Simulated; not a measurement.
Rg I, configuration [Rn] 5f14 6d10 6f1 (a chosen configuration; the ground configuration is not known). Calculated with a radial shooting solver on a logarithmic mesh with Libxc functionals: Dirac Kohn-Sham, PBE, spin-unpolarised, spherical densities, finite nucleus; open shells are shared between the two j in proportion to 2j + 1; Fermi nuclear charge, rms radius 6.05 fm (estimated from 0.836 A^(1/3) + 0.57 fm).

Spin-orbit splittings of the eigenvalues, e(l+1/2) - e(l-1/2), with zeta = 2 splitting/(2l+1) and mean radii in bohr:

shell  occ.  splitting (eV)  zeta (eV)  <r> j=l-1/2  <r> j=l+1/2
2p        6           10300       6866      0.03187      0.04508
3p        6            2484       1656       0.1003       0.1239
3d       10           429.5      171.8       0.1056       0.1120
4p        6           704.5      469.7       0.2284       0.2715
4d       10           114.9      45.98       0.2630       0.2745
4f       14           33.67      9.620       0.2540       0.2593
5p        6           199.7      133.2       0.4700       0.5552
5d       10           28.44      11.38       0.5888       0.6146
5f       14           5.822      1.663       0.7234       0.7412
6p        6           39.87      26.58        1.023        1.266
6d       10           2.843      1.137        1.718        1.863
6f        1      0.00001753  5.010e-06        17.32        17.32

The calculation behind this took 0.22 s of wall time on one thread (processor not recorded).
